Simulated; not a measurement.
A nudged elastic band was laid between two geometries of Cl3HSi + H (6 atoms, charge 0, multiplicity 2).

Theory: UKS B3LYP-D4/def2-SVP.

```json
{
  "movable images": "7",
  "climbing image": "yes",
  "spring": "5.0 eV/Å²",
  "optimiser": "quadratic models (default)",
  "start path": "through a guess of the saddle point",
  "force threshold": "0.05 eV/Å",
  "iteration limit": "60",
  "end points": "relaxed"
}
```

First end point:

```xyz
6
Properties=species:S:1:pos:R:3
Si 0.001 0.000 -0.163
H 0.000 0.000 1.312
Cl 1.938 0.000 -0.853
Cl -0.968 1.677 -0.853
Cl -0.968 -1.677 -0.853
H 0.000 0.000 3.661
```

Last end point:

```xyz
6
Properties=species:S:1:pos:R:3
Si 0.001 0.000 -0.445
H 0.001 0.000 2.685
Cl 1.953 0.000 -1.145
Cl -0.976 1.691 -1.145
Cl -0.976 -1.691 -1.145
H -0.001 0.000 3.447
```

What changes between the two ends?

Bonds broken: Si1–H2. Bonds formed: H2–H6. Cl3HSi + H becomes Cl3Si + H2.

Give the energies along the band, and the barrier.

The run converged. The highest image is number 2 of 0 to 8, 0.024 eV above the first end and 0.668 eV above the last; the last end lies 0.644 eV below the first. A vibrational analysis at the climbing image gives one clearly imaginary mode, 438i cm⁻¹: a first-order saddle point.

```json
{"image": "0", "path coordinate (Å)": "0.00", "energy (eV)": "0.000", "Si1–H2 (Å)": "1.48", "H2–H6 (Å)": "2.35"}
{"image": "1", "path coordinate (Å)": "0.39", "energy (eV)": "0.007", "Si1–H2 (Å)": "1.48", "H2–H6 (Å)": "1.92"}
{"image": "2", "path coordinate (Å)": "0.79", "energy (eV)": "0.024", "Si1–H2 (Å)": "1.52", "H2–H6 (Å)": "1.46"}
{"image": "3", "path coordinate (Å)": "1.09", "energy (eV)": "-0.126", "Si1–H2 (Å)": "1.74", "H2–H6 (Å)": "1.03"}
{"image": "4", "path coordinate (Å)": "1.39", "energy (eV)": "-0.463", "Si1–H2 (Å)": "2.10", "H2–H6 (Å)": "0.80"}
{"image": "5", "path coordinate (Å)": "1.69", "energy (eV)": "-0.564", "Si1–H2 (Å)": "2.36", "H2–H6 (Å)": "0.77"}
{"image": "6", "path coordinate (Å)": "2.00", "energy (eV)": "-0.615", "Si1–H2 (Å)": "2.61", "H2–H6 (Å)": "0.77"}
{"image": "7", "path coordinate (Å)": "2.30", "energy (eV)": "-0.638", "Si1–H2 (Å)": "2.87", "H2–H6 (Å)": "0.76"}
{"image": "8", "path coordinate (Å)": "2.60", "energy (eV)": "-0.644", "Si1–H2 (Å)": "3.13", "H2–H6 (Å)": "0.76"}
```

What is the geometry of the highest image?


```xyz
6
Properties=species:S:1:pos:R:3
Si 0.000 0.000 -0.032
H 0.000 0.000 1.485
Cl 1.941 0.000 -0.715
Cl -0.970 1.680 -0.715
Cl -0.970 -1.680 -0.715
H 0.000 0.000 2.945
```

What are the harmonic wavenumbers there?

438i, 124, 124, 171, 171, 242, 476, 598, 598, 858, 858, 1730 cm⁻¹.

The band took 7 iterations and about 5 core-minutes.

Time of the run: 2.4 min on 2 threads of Intel(R) Xeon(R) Platinum 8259CL CPU @ 2.50GHz (Skylake/Cascade Lake), with other jobs on the host, peak memory 0.28 GiB.
